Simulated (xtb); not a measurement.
xtb input (GFN1-xTB):

```bash
xtb mol.xyz --gfn 1 --sp --chrg 1 --uhf 0
```
mol.xyz:
```
7

P      1.05371992    -0.04559710     0.53336622
P     -0.95159722     0.07206098    -0.38132630
H      1.62055299     0.60298414    -0.59471627
H      1.23148554    -1.35161609     0.00682918
H     -1.85932400    -0.71480818     0.33747934
H     -1.44211500     1.38116975    -0.30757635
H     -1.08243994    -0.31468783    -1.72261470
```

Output:

```
           -------------------------------------------------
          |                Calculation Setup                |
           -------------------------------------------------

           -------------------------------------------------
          |                 G F N 1 - x T B                 |
           -------------------------------------------------

        Reference                      10.1021/acs.jctc.7b00118
      * Hamiltonian:
        H0-scaling (s, p, d)           1.850000    2.250000    2.000000
        zeta-weighting                 0.000000
      * Dispersion:
        s8                             2.400000
        a1                             0.630000
        a2                             5.000000
        s9                             0.000000
      * Repulsion:
        kExp                           1.500000
        rExp                           1.000000
      * Coulomb:
        alpha                          2.000000
        third order                    atomic
        anisotropic                    false
      * Halogen bond correction:
        rad-scale                      1.300000
        damping                        0.440000

          ...................................................
          :                      SETUP                      :
          :.................................................:
          :  # basis functions                  30          :
          :  # atomic orbitals                  28          :
          :  # shells                           16          :
          :  # electrons                        14          :
          :  # halogen bonds                     0          :
          :  max. iterations                   250          :
          :  Hamiltonian                  GFN1-xTB          :
          :  restarted?                      false          :
          :  GBSA solvation                  false          :
          :  PC potential                    false          :
          :  electronic temp.          300.0000000     K    :
          :  accuracy                    1.0000000          :
          :  -> integral cutoff          0.2500000E+02      :
          :  -> integral neglect         0.1000000E-07      :
          :  -> SCF convergence          0.1000000E-05 Eh   :
          :  -> wf. convergence          0.2000000E-04 e    :
          :  Broyden damping             0.4000000          :
          :  net charge                          1          :
          :  unpaired electrons                  0          :
          ...................................................

 iter      E             dE          RMSdq      gap      omega  full diag
   1     -7.5312324 -0.753123E+01  0.187E+00    5.41       0.0  T
   2     -7.5442633 -0.130309E-01  0.103E+00    5.19       1.0  T
   3     -7.5451692 -0.905913E-03  0.588E-01    5.22       1.0  T
   4     -7.5425130  0.265621E-02  0.422E-01    5.23       1.0  T
   5     -7.5455530 -0.304002E-02  0.762E-02    5.21       1.0  T
   6     -7.5456177 -0.646480E-04  0.328E-03    5.21      11.5  T
   7     -7.5456178 -0.118337E-06  0.128E-03    5.21      29.6  T
   8     -7.5456178 -0.858931E-08  0.220E-04    5.21     171.7  T
   9     -7.5456178 -0.281036E-09  0.161E-05    5.21    2353.4  T
  10     -7.5456178 -0.385025E-11  0.490E-07    5.21   77092.8  T

   *** convergence criteria satisfied after 10 iterations ***

         #    Occupation            Energy/Eh            Energy/eV
      -------------------------------------------------------------
         1        2.0000           -1.0450197             -28.4364
         2        2.0000           -0.9881794             -26.8897
         3        2.0000           -0.7736147             -21.0511
         4        2.0000           -0.7730869             -21.0368
         5        2.0000           -0.7305935             -19.8805
         6        2.0000           -0.7273031             -19.7909
         7        2.0000           -0.6939393             -18.8830 (HOMO)
         8                         -0.5025916             -13.6762 (LUMO)
         9                         -0.4547317             -12.3739
        10                         -0.4358861             -11.8611
        11                         -0.4353448             -11.8463
        12                         -0.3991227             -10.8607
       ...                                ...                  ...
        28                          1.0292197              28.0065
      -------------------------------------------------------------
                  HL-Gap            0.1913477 Eh            5.2068 eV
             Fermi-level           -0.5982654 Eh          -16.2796 eV

 SCC (total)                   0 d,  0 h,  0 min,  0.006 sec
 SCC setup                      ...        0 min,  0.000 sec (  1.415%)
 Dispersion                     ...        0 min,  0.000 sec (  0.918%)
 classical contributions        ...        0 min,  0.000 sec (  0.388%)
 integral evaluation            ...        0 min,  0.002 sec ( 24.072%)
 iterations                     ...        0 min,  0.002 sec ( 29.935%)
 molecular gradient             ...        0 min,  0.003 sec ( 40.571%)
 printout                       ...        0 min,  0.000 sec (  2.371%)

         :::::::::::::::::::::::::::::::::::::::::::::::::::::
         ::                     SUMMARY                     ::
         :::::::::::::::::::::::::::::::::::::::::::::::::::::
         :: total energy              -7.500524724991 Eh    ::
         :: gradient norm              0.036029052636 Eh/a0 ::
         :: HOMO-LUMO gap              5.206835849296 eV    ::
         ::.................................................::
         :: SCC energy                -7.545617778227 Eh    ::
         :: -> electrostatic           0.123812666941 Eh    ::
         :: repulsion energy           0.047127426691 Eh    ::
         :: dispersion energy         -0.002034373456 Eh    ::
         :: halogen bond corr.         0.000000000000 Eh    ::
         :: add. restraining           0.000000000000 Eh    ::
         :: total charge               1.000000000000 e     ::
         :::::::::::::::::::::::::::::::::::::::::::::::::::::

           -------------------------------------------------
          |                Property Printout                |
           -------------------------------------------------

    * Orbital Energies and Occupations

         #    Occupation            Energy/Eh            Energy/eV
      -------------------------------------------------------------
         1        2.0000           -1.0450197             -28.4364
         2        2.0000           -0.9881794             -26.8897
         3        2.0000           -0.7736147             -21.0511
         4        2.0000           -0.7730869             -21.0368
         5        2.0000           -0.7305935             -19.8805
         6        2.0000           -0.7273031             -19.7909
         7        2.0000           -0.6939393             -18.8830 (HOMO)
         8                         -0.5025916             -13.6762 (LUMO)
         9                         -0.4547317             -12.3739
        10                         -0.4358861             -11.8611
        11                         -0.4353448             -11.8463
        12                         -0.3991227             -10.8607
        13                         -0.3247739              -8.8375
        14                         -0.3185176              -8.6673
        15                         -0.3162870              -8.6066
        16                         -0.3123975              -8.5008
        17                         -0.3094205              -8.4198
        18                         -0.3002632              -8.1706
Note: The following floating-point exceptions are signalling: IEEE_DENORMAL
normal termination of xtb
       ...                                ...                  ...
        28                          1.0292197              28.0065
      -------------------------------------------------------------
                  HL-Gap            0.1913477 Eh            5.2068 eV
             Fermi-level           -0.5982654 Eh          -16.2796 eV

  Mulliken/CM5 charges         n(s)   n(p)   n(d)
     1P     0.11253 -0.05056   1.810  2.985  0.093
     2P     0.06838 -0.18876   1.705  3.009  0.217
     3H     0.13661  0.21988   0.863  0.000  0.000
     4H     0.13661  0.21988   0.863  0.000  0.000
     5H     0.18154  0.26640   0.818  0.000  0.000
     6H     0.18154  0.26640   0.818  0.000  0.000
     7H     0.18278  0.26678   0.817  0.000  0.000

Wiberg/Mayer (AO) data.
largest (>0.10) Wiberg bond orders for each atom

 ---------------------------------------------------------------------------
     #   Z sym  total        # sym  WBO       # sym  WBO       # sym  WBO
 ---------------------------------------------------------------------------
     1  15 P    3.110 --     2 P    1.123     3 H    0.925     4 H    0.925
     2  15 P    3.822 --     1 P    1.123     5 H    0.874     6 H    0.874
                             7 H    0.860
     3   1 H    0.980 --     1 P    0.925
     4   1 H    0.980 --     1 P    0.925
     5   1 H    0.963 --     2 P    0.874
     6   1 H    0.963 --     2 P    0.874
     7   1 H    0.963 --     2 P    0.860
 ---------------------------------------------------------------------------

Topologies differ in total number of bonds
Writing topology from bond orders to xtbtopo.mol

 dipole moment from electron density (au)
     X       Y       Z
  -0.7788  -0.1073  -0.8522  total (Debye):    2.947

           -------------------------------------------------
          | TOTAL ENERGY               -7.500524724991 Eh   |
          | GRADIENT NORM               0.036029052636 Eh/α |
          | HOMO-LUMO GAP               5.206835849296 eV   |
           -------------------------------------------------

------------------------------------------------------------------------
------------------------------------------------------------------------
 total:
 SCF:
```

It need not be the lowest isomer of its formula.
